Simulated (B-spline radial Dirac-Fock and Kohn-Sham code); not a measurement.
B²⁺: input and output of one calculation

ΔSCF core binding energies without Breit or QED terms, calculated with a radial B-spline solver. Keys: rel is the Hamiltonian (dirac, or spin-free x2c and nr, where L3 and M5 stand for the whole 2p and 3d shells), method is hf or an exchange,correlation pair (spin-unpolarised, also for the hole states), nuc the nuclear model, radius_factor scales its radius, rmax is the box in bohr, h the logarithmic mesh step, order the B-spline order, points the quadrature points per cell, c_factor scales the speed of light, and damp, ndamp, maxit and tol steer the iteration. The run stops when the commutator error falls below 10·tol·max(1, Z/10), or the numerical noise floor, and the energy has settled to about 1e-8 Ha; the virial ratio is −V/T.

Input (task.json):

```json
{"items": [{"Z": 5, "q": 2, "cfg": [[1, 0, 2], [2, 0, 1]], "A": 11, "rrms": 2.406, "do": "settings", "holes": ["K", "L3", "M5"],
  "settings": [{"rel": "dirac", "method": "pbesol", "nuc": "gauss", "radius_factor": 1.0, "rmax": 45.0, "h": 0.3, "order": 5, "points": 10, "c_factor": 1.0, "maxit": 60, "damp": 0.5, "ndamp": 3, "tol": 1e-08}]}]}
```

Command: `python xray2_run.py task.json out`

Ground-state iterations:

```
iter   energy (Ha)        error
   1      -22.85188070  4.27e-01
   2      -23.23497567  5.97e-02
   3      -23.24087724  2.59e-02
   4      -23.24199748  1.12e-02
   5      -23.24225158  1.50e-03
   6      -23.24225642  7.77e-05
   7      -23.24225642  3.32e-06
   8      -23.24225642  8.70e-08
```

The ground state converged in 8 iterations, with total energy -23.24226 Ha, virial ratio 2.00248 and highest orbital energy -31.28 eV. Holes are computed only in closed shells, and unreliable hole states are left out.
